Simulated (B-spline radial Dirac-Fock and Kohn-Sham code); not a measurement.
## Core and valence levels of Ds⁷⁶⁺

System: Ds⁷⁶⁺, [Ar] 3d10 4s2 4p4 (predicted ground configuration); nuclear rms radius 6.0522 fm (A = 282).

Method: Dirac-Fock (average of configuration) total-energy differences with a finite nucleus, the Breit interaction including its frequency dependence, and self-energy and vacuum-polarisation corrections. Computed with a B-spline atomic structure program. No correlation. Energies are counted from the vacuum level. Subshells whose hole state is unreliable or did not converge are left out.

All terms are in eV, carry their sign (relaxation lowers the binding energy) and add up to the binding energy; ⟨r⟩ is the mean radius of the orbital in the initial state.

```csv
subshell,−ε (Koopmans),relaxation,Gaunt,retardation,QED,binding energy,⟨r⟩ (bohr)
1s,188598.0,-76.24,-1020.48,98.63,-494.81,187105.1,0.010
2s,42417.5,-27.68,-142.11,12.33,-93.64,42166.4,0.042
2p1/2,41378.6,-34.62,-230.73,16.53,-18.31,41111.4,0.033
3s,15042.2,-5.88,-34.14,3.50,-21.93,14983.8,0.109
3p1/2,14567.6,-7.10,-52.52,3.26,-4.98,14506.3,0.101
3d3/2,11397.9,-6.70,-22.80,2.42,1.04,11371.8,0.104
3d5/2,10961.0,-5.79,-16.64,2.66,0.09,10941.4,0.110
4s,7275.6,-0.73,-12.07,1.40,-7.47,7256.7,0.218
4p,6483.0,-0.68,-12.69,2.49,-1.64,6470.5,0.243
```

For the deepest level, K (1s), the Breit terms make up -0.493 % of the binding energy, QED -0.264 % and orbital relaxation -0.041 %.

Spin-orbit splittings: 3d 430.5 eV.

Going to the tabulated ground configuration of the next ion removes an electron from N2,3 (4p), computed at 6470.5 eV. NIST lists 6190 ± 110 eV as the ionisation energy of this species (theoretical), -280.46 eV from the computed value. Where a p, d or f shell is open in either ion the computed value averages over both j values and all terms, while the table refers to the lowest levels; that difference holds spin-orbit splitting (largest in heavy or highly charged ions), term energies where several electrons share open shells, and correlation, and it can reach 10 % or more.
